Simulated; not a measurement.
Isomers of CH5BN2. Gas-phase values, no solvent. One relaxed conformer stands for each flexible species; it need not be the lowest. Strings in code marks are SMILES.

Quantity: electronic energy of isomers of CH5BN2 relative to `C=NBN` (C–N–B–N torsion -91°, N–B–N–H torsion -173°), in kcal/mol. The restricted reference of `[H]/N=C\BN` is unstable towards unrestricted orbitals.

A: `B=C(N)N` (N–C–N–H torsion -64°, N–C–N–H torsion -64°)
B: `[H]/N=C\BN` (N–C–B–N torsion -180°, C–B–N–H torsion 0°)
C: `B=NCN` (B–N–C–N torsion -12°, N–C–N–H torsion -177°)
D: `[H]/N=C/NB` (H–B–N–C torsion 0°, B–N–C–N torsion 0°)
E: `[H]/N=B/NC` (C–N–B–N torsion 81°)

Q: Rank these by electronic energy of isomers of CH5BN2 relative to `C=NBN` (C–N–B–N torsion -91°, N–B–N–H torsion -173°) (lowest first), as frozen-core MP2/cc-pVTZ // B3LYP-D3(BJ)/def2-TZVP gives it.

A: E (5.09 kcal/mol), B (12.6 kcal/mol), D (18.9 kcal/mol), C (27.8 kcal/mol), A (85.7 kcal/mol)
